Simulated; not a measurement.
Two structures of CH₆GaNO, closed shell, reached by relaxing down either side of one saddle point (PBE0-D4/def2-TZVP). Energies are electronic, without zero-point energy. Computed with an electronic-structure code (basis: def2-TZVPP and def2-QZVPP); correlated methods freeze the cores. Filled d shells of the heavier atoms are correlated. The def2 sets are not built for correlating such inner shells, so the correlated values are less sure here. Extrapolation: Hartree–Fock as exp(−7.88 √X), correlation as X^−2.97. First:

Ga1  (-0.228, -0.039, -0.239)
N2  (0.129, 1.710, -0.584)
O3  (-1.474, -0.817, -1.270)
H4  (-1.866, -0.239, -1.926)
C5  (0.623, -1.118, 1.141)
H6  (-0.328, 2.259, -1.291)
H7  (0.802, 2.251, -0.069)
H8  (0.846, -2.113, 0.752)
H9  (-0.052, -1.236, 1.991)
H10  (1.547, -0.660, 1.496)
(Å)

Second:

```csv
atom,x (Å),y (Å),z (Å)
Ga1,-0.3996,-0.7923,-0.4262
N2,-0.2432,1.4009,-0.7841
O3,-1.2979,-1.0234,-1.8179
H4,-0.7921,1.2503,-1.6322
C5,0.5626,-1.1297,1.2263
H6,-0.7345,2.0497,-0.1796
H7,0.6495,1.8118,-1.0332
H8,0.5320,-2.1879,1.4862
H9,0.1181,-0.5549,2.0410
H10,1.6053,-0.8245,1.1198
```

**Question.** Which bonds change from the first to the second?

**Answer.** CH₆GaNO ([CH3][Ga]([NH2])[OH]) → CH₃GaO ([CH3][Ga][O]) + NH₃ (still joined by a long Ga–N bond); bonds formed: N2–H4; bonds broken: O3–H4; bonds weakened to dative contacts: Ga1–N2.

**Question.** Give the saddle point's structure and its height above each. (An estimate is asked for; the value comes from the calculation.)

**Answer.** The calculation gives: 45.60 kcal/mol above the first and 8.18 kcal/mol above the second (CCSD(T) at an estimated basis limit (MP2 extrapolated from triple and quadruple zeta, plus CCSD(T) − MP2 in triple zeta)).
```
10
angstrom
Ga -0.2708 -0.5151 -0.2962
N -0.2740 1.4641 -0.8498
O -1.1820 -0.5912 -1.7542
H -0.8737 0.7512 -1.6265
C 0.5929 -1.2016 1.2948
H -0.8338 2.1546 -0.3648
H 0.5523 1.9192 -1.2177
H 0.4461 -2.2779 1.3812
H 0.1802 -0.7131 2.1791
H 1.6628 -0.9901 1.2542
```

No T1 diagnostic of these runs exceeds 0.022.

Labels in which every atom is bracketed show which atoms are joined, not bond orders.

For scale, one of the runs: CCSD(T)/def2-TZVPP, 225 basis functions, launched by `dft run in.yaml --threads 4 --pin off --events-out ev --progress --plain --max-ram 9574MiB`. Hardware: 4 CPU threads of an Arm Neoverse V1, shared host. Wall time 2.3 min; peak host memory 3.8 GiB.
